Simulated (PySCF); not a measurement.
C4H13NOSn, SMILES CC[O][Sn]([CH3])([CH3])[NH2] (GFN2-xTB optimised geometry):

```
20

C     -0.078     1.715     1.675
C     -1.434     1.371     1.082
O     -1.370     0.493     0.000
Sn    -0.658    -1.386     0.000
C     -1.673    -2.138    -1.799
C      1.536    -1.386     0.000
N     -1.248    -2.128     1.835
H      0.361     0.821     2.114
H     -0.188     2.474     2.444
H      0.583     2.086     0.896
H     -1.906     2.279     0.687
H     -2.081     0.970     1.872
H     -1.234    -3.082    -2.101
H     -1.560    -1.411    -2.592
H     -2.728    -2.277    -1.589
H      1.895    -1.357     1.023
H      1.906    -2.279    -0.489
H      1.888    -0.511    -0.536
H     -2.228    -1.950     2.022
H     -1.118    -3.128     1.926
```

Calculation: PBE0/def2-SVP, def2 effective core potentials past Kr (PySCF).

Question: What are the frontier orbital energies and the dipole moment?

Answer: HOMO-2 -7.27 eV, HOMO-1 -6.88 eV, HOMO -6.80 eV, LUMO 0.22 eV, LUMO+1 1.15 eV; dipole moment 2.21 D.

On the same geometry PBE/def2-SVP, def2 effective core potentials past Kr (PySCF 2.14.0) gives HOMO-2 -5.77 eV, HOMO-1 -5.43 eV, HOMO -5.22 eV, LUMO -0.69 eV, LUMO+1 0.26 eV; dipole moment 2.09 D.
